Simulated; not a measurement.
The numbers below are computed, except where a source is named.
The americium ion Am14+, configuration [Hg] 6p1. Code: a radial shooting solver on a logarithmic mesh with Libxc functionals. Model: scalar-relativistic Kohn-Sham, SCAN, spin-polarised, spherical densities, finite nucleus; open shells are filled with parallel spins first (spin-orbit coupling, left out, can overturn this in heavy ions); meta-GGA in the generalised Kohn-Sham scheme; Fermi nuclear charge, rms radius 5.9048 fm.

Normalised radial functions P(r) = r R(r), r in bohr:

r           6p up
0.00108    0.0039
0.001429   0.0060
0.001905   0.0095
0.002521   0.0147
0.003362   0.0229
0.004449   0.0349
0.005934   0.0531
0.007851   0.0782
0.01047    0.1130
0.01397    0.1557
0.01848    0.1991
0.02465    0.2307
0.03261    0.2241
0.04349    0.1480
0.05755   -0.0072
0.07676   -0.2075
0.1016    -0.3205
0.1355    -0.2010
0.1792     0.1451
0.239      0.4368
0.3163     0.2783
0.4218    -0.3044
0.5582    -0.6501
0.7444    -0.2211
0.985      0.6520
1.314      1.0846
1.738      0.7595
2.318      0.2467
3.068      0.0360
4.091      0.0017

6p up: eigenvalue -221.48 eV, 4 radial nodes at r = 0.0569, 0.161, 0.367, 0.802 bohr, <r> = 1.34 bohr, 90 % of the charge inside 1.85 bohr.

Empty levels of this run are not shown, since the potential may be unsettled where no density lies.

Time and hardware: the run behind this took 0.27 s of wall time on one thread of Arm Neoverse V2. The host was shared, so the time is rough.
